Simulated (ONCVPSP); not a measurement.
**PBEsol ONCV dataset for iridium (Ir), fully relativistic all-electron reference.**

ONCVPSP 4.0.1 was run on this input:

```
# ATOM AND REFERENCE CONFIGURATION
# atsym  z   nc   nv     iexc    psfile
  Ir 77.00   10    4  -116133      upf
#
#   n    l    f
    1    0    2.00
    2    0    2.00
    2    1    6.00
    3    0    2.00
    3    1    6.00
    3    2   10.00
    4    0    2.00
    4    1    6.00
    4    2   10.00
    4    3   14.00
    5    0    2.00
    5    1    6.00
    5    2    7.00
    6    0    0.50
#
# PSEUDOPOTENTIAL AND OPTIMIZATION
# lmax
    2
#
#   l,   rc,      ep,       ncon, nbas, qcut
    0    1.90    0.00    5    9    8.30
    1    0.45    0.00    4    8   16.30
    2    1.45    0.00    3    8    6.30
#
# LOCAL POTENTIAL
# lloc, lpopt,  rc(5),   dvloc0
    4    4    0.30    0.00
#
# VANDERBILT-KLEINMAN-BYLANDER PROJECTORs
# l, nproj, debl
    0    2    1.80
    1    1    3.40
    2    2    1.40
#
# MODEL CORE CHARGE
# icmod, fcfact, rcfact
    0    0.00    0.00
#
# LOG DERIVATIVE ANALYSIS
# epsh1, epsh2, depsh
   -6.00    5.00    0.04
#
# OUTPUT GRID
# rlmax, drl
    6.00    0.01
#
# TEST CONFIGURATIONS
# ncnf
    4
# nvcnf
#   n    l    f
    4
    5    0    2.00
    5    1    6.00
    5    2    7.00
    6    0    2.00
#
    4
    5    0    2.00
    5    1    6.00
    5    2    7.00
    6    0    1.00
#
    4
    5    0    2.00
    5    1    6.00
    5    2    7.00
    6    0    0.00
#
    4
    5    0    2.00
    5    1    5.00
    5    2    7.00
    6    0    2.00
#
```

Command:

```bash
oncvpspr.x < Ir.dat > Ir.out
```

The program printed (shortened: citation, most of the input echo, consistency checks and plot data are left out):

```
[... start of the log left out ...]
         0.00100     0.02721       17.95
         0.00010     0.00272       25.20
         0.00001     0.00027       78.91

Calculating optimized projector #   2

 for l=   2

    Fraction of norm inside rc  0.130587
    Optimizing pswf for qcut=   6.29 a_B^-1,  ecut=  19.80 Ha
    Residual kinetic energy error=  2.72D-04 Ha

    Energy error per electron        Cutoff
         Ha          eV             Ha
         0.01000     0.27211       13.72
         0.00100     0.02721       17.82
         0.00010     0.00272       21.88
         0.00001     0.00027       44.25

Construct Vanderbilt / Kleinmman-Bylander projectors

B matrix Hermiticity error, ll=  0  kap= -1
   1   2    6.2895D-04

  Orthonormal projector coefficients  6.0188E+01  2.7887E+00

B matrix Hermiticity error, ll=  2  kap= -3
   1   2    1.8109D-04

  Orthonormal projector coefficients  1.9602E+01  1.0613E+00

B matrix Hermiticity error, ll=  2  kap=  2
   1   2    1.9451D-04

  Orthonormal projector coefficients  2.0617E+01  1.1912E+00
oncvpsp_r: lschvkbb convergence ERROR, n= 2  l= 1
```

The run stopped because the bound-state solver with the separable projectors failed.

The run took about 1.6 s on one core of a shared server CPU.
